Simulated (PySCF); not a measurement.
**[Eu(mal)]+ at several levels of theory**

Computed with PySCF 2.14.0 (density fitting, no spin-orbit coupling) at the geometry relaxed with PBE0:

```xyz
9
[Eu(mal)]+ (singlet in the valence; each metal's 4f electrons, 7 of them, lie in its core potential, out of spins and levels)
Eu    0.0000    0.0000   -0.5844
O     1.3977    0.0000    1.2076
O    -1.3977    0.0000    1.2076
C     1.2327    0.0000    2.4691
C    -1.2327    0.0000    2.4691
C     0.0000    0.0000    3.1311
H     2.1495    0.0000    3.0863
H    -2.1495    0.0000    3.0863
H     0.0000    0.0000    4.2217
```

```csv
level,basis,state,HOMO (eV),gap (eV),charge on Eu1 (e),population of f-type functions on Eu1 (polarisation alone where 4f lies in the core),dipole about the centre of mass (D),largest force component (eV/Å)
PBE0,"Eu lcecp-0-SVP with ECP53, O def2-SVP, C def2-SVP, H def2-SVP",singlet,–,–,1.34,0.03,3.82,0.01
TPSSh,the same,singlet,–,–,1.32,0.03,3.72,0.54
PBE0,"Eu lcecp-0-TZVP with ECP53, O def2-TZVP, C def2-TZVP, H def2-TZVP",singlet,–,–,1.47,0.04,3.89,0.33
```

In the lcecp rows the 4f levels are missing from HOMO and gap, and the state counts the valence alone.

Charges are Mulliken's, which hang on the basis. The relaxation used the grid (50, 194), these runs (75, 302) or, all-electron (x2c bases, spin-free X2C Hamiltonian), (99, 590).

Q: What does revPBE with Eu lcecp-0-SVP with ECP53, O def2-SVP, C def2-SVP, H def2-SVP give here?

A: state singlet, charge on Eu1 (e) 1.25, population of f-type functions on Eu1 (polarisation alone where 4f lies in the core) 0.03, dipole about the centre of mass (D) 3.52, largest force component (eV/Å) 1.02. Time: 8.2 s on 2 threads of Arm Neoverse V1, with other jobs on the host, from an already converged density.

An lcecp potential fixes the number of 4f electrons, so in runs with it no electron can move into or out of that shell.
